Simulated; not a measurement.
The numbers below are computed, except where a source is named.
The curium ion Cm2+, configuration [Rn] 5f8 (the NIST ground configuration). Level of theory: non-relativistic Kohn-Sham, LB94 model potential, spin-polarised, spherical densities, point nucleus; open shells are filled with parallel spins first (spin-orbit coupling, left out, can overturn this in heavy ions); relativity is left out, which matters for an element this heavy (a radial shooting solver on a logarithmic mesh with Libxc functionals).

Unscreened Slater integrals over Kohn-Sham orbitals (hartree). They are taken over the spin-up orbitals.

integral     value
F0(5f,5f)  0.80111
F2(5f,5f)  0.39892
F4(5f,5f)  0.26064
F6(5f,5f)  0.19142
F0(5f,6p)  0.58474
F2(5f,6p)  0.23981
G2(5f,6p)  0.13778
G4(5f,6p)  0.10427
F0(5f,6s)  0.63799
G3(5f,6s)  0.15124
F0(6p,6p)  0.50302
F2(6p,6p)  0.27469
F0(6p,6s)  0.53117
G1(6p,6s)  0.36384
F0(6s,6s)  0.56614

Derived for the open shells (J is the average intra-shell exchange parameter used in DFT+U). 5f: F4/F2 = 0.653, F6/F2 = 0.480, J = (286 F2 + 195 F4 + 250 F6)/6435 = 0.03306 hartree.

The calculation behind this took 0.34 s on one thread (processor not recorded).
